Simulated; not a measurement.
Tb2+, 63 electrons, occupied as [Xe] 4f9 (the NIST ground configuration). Calculated with a radial shooting solver on a logarithmic mesh with Libxc functionals: scalar-relativistic Kohn-Sham, BLYP, spin-polarised, spherical densities, point nucleus; open shells are filled with parallel spins first (spin-orbit coupling, left out, can overturn this in heavy ions).

Unscreened Slater integrals over Kohn-Sham orbitals (eV). They are taken over the spin-up orbitals. Empty in this configuration: 6s.

| integral | value |
|---|---|
| F0(4f,4f) | 29.232 |
| F2(4f,4f) | 13.508 |
| F4(4f,4f) | 8.4028 |
| F6(4f,4f) | 6.0253 |
| F0(4f,5p) | 18.811 |
| F2(4f,5p) | 6.5543 |
| G2(4f,5p) | 3.6323 |
| G4(4f,5p) | 2.7451 |
| F0(4f,5s) | 21.288 |
| G3(4f,5s) | 4.1988 |
| F0(4f,6s) | 9.2890 |
| G3(4f,6s) | 0.40682 |
| F0(5p,5p) | 15.789 |
| F2(5p,5p) | 8.4732 |
| F0(5p,5s) | 16.981 |
| G1(5p,5s) | 11.282 |
| F0(5p,6s) | 8.8144 |
| G1(5p,6s) | 0.77775 |
| F0(5s,5s) | 18.565 |
| F0(5s,6s) | 8.9800 |
| G0(5s,6s) | 0.41725 |
| F0(6s,6s) | 7.1828 |

Derived for the open shells (J is the average intra-shell exchange parameter used in DFT+U). 4f: F4/F2 = 0.622, F6/F2 = 0.446, J = (286 F2 + 195 F4 + 250 F6)/6435 = 1.089 eV.

Cost: the run behind this took 0.44 s (wall time) on one thread (processor not recorded).
